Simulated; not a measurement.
A nudged elastic band was laid between two geometries of CH6BN + H3N (13 atoms, charge 0, multiplicity 1).

These are results of RKS B3LYP/6-31G* in the program, not measurements.

- movable images: 5
- climbing image: yes
- spring: 5.0 eV/Å²
- optimiser: quadratic models (default)
- start path: through a guess of the saddle point
- force threshold: 0.03 eV/Å
- iteration limit: 60
- end points: relaxed

Initial state:

```xyz
13
Properties=species:S:1:pos:R:3
B -0.024 -0.513 -0.272
H -0.077 -1.073 0.790
C 1.361 -0.182 -0.953
H 1.957 -1.097 -1.080
H 1.281 0.305 -1.933
H 1.959 0.472 -0.303
N -1.245 -0.165 -0.864
H -2.143 -0.385 -0.456
H -1.316 0.292 -1.765
N -0.466 2.594 1.407
H -0.850 1.937 0.727
H 0.440 2.881 1.038
H -0.263 2.041 2.240
```

Final state:

```xyz
13
Properties=species:S:1:pos:R:3
B -0.102 0.607 -0.642
H -0.156 0.455 3.581
C 1.334 0.082 -1.089
H 1.361 -1.012 -1.186
H 1.611 0.491 -2.071
H 2.128 0.365 -0.388
N -1.273 0.024 -1.201
H -1.234 -0.751 -1.845
H -2.215 0.307 -0.974
N -0.206 1.668 0.304
H -1.076 2.108 0.571
H 0.607 2.145 0.662
H -0.164 0.619 2.855
```

**Question.** Which bonds break or form, and what moves?

**Answer.** Bonds broken: B1–H2, N10–H13. Bonds formed: B1–N10, H2–H13. CH6BN + H3N becomes CH7BN2 + H2.

**Question.** What energy profile does the band end with?

**Answer.** The forces met the threshold. The highest image is number 4 of 0 to 6, 40.4 kcal/mol above the first end and 54.0 kcal/mol above the last; the last end lies 13.6 kcal/mol below the first. The profile has 2 maxima (images 2, 4) with wells between them (image 3): this band takes more than one step, which may be the mechanism or a detour left from its start path. Neighbouring images differ by up to 2.3 eV, so the band resolves the path poorly. A vibrational analysis at the climbing image gives one clearly imaginary mode, 1592i cm⁻¹: a first-order saddle point. The orbitals stay closed-shell, which can raise the energy where a bond breaks towards radicals; this wasn't checked here.

| image | path coordinate (Å) | energy (kcal/mol) | B1–H2 (Å) | N10–H13 (Å) | B1–N10 (Å) |
| --- | --- | --- | --- | --- | --- |
| 0 | 0.00 | 0.0 | 1.20 | 1.02 | 3.56 |
| 1 | 1.84 | 2.2 | 1.20 | 1.02 | 3.04 |
| 2 | 3.69 | 9.6 | 1.22 | 1.02 | 1.67 |
| 3 | 5.53 | 2.3 | 1.22 | 1.02 | 1.77 |
| 4 | 7.37 | 40.4 | 1.50 | 1.30 | 1.60 |
| 5 | 9.20 | -12.7 | 3.27 | 2.59 | 1.43 |
| 6 | 11.03 | -13.6 | 4.23 | 2.76 | 1.43 |

**Question.** What is the geometry of the highest image?

**Answer.** 
```xyz
13
Properties=species:S:1:pos:R:3
B -0.118 0.424 -0.077
H -0.142 -0.185 1.293
C 1.301 -0.009 -0.658
H 1.341 -1.079 -0.898
H 1.509 0.541 -1.588
H 2.127 0.192 0.036
N -1.323 0.118 -0.833
H -1.350 -0.799 -1.264
H -2.223 0.307 -0.405
N -0.117 1.874 0.598
H -0.988 2.395 0.562
H 0.680 2.473 0.403
H -0.082 0.856 1.408
```

The band took 43 iterations and roughly 7 core-minutes.

The run took 6.6 min on 1 thread of Intel(R) Xeon(R) 6975P-C (Granite Rapids) (shared host), peak memory 0.18 GiB.
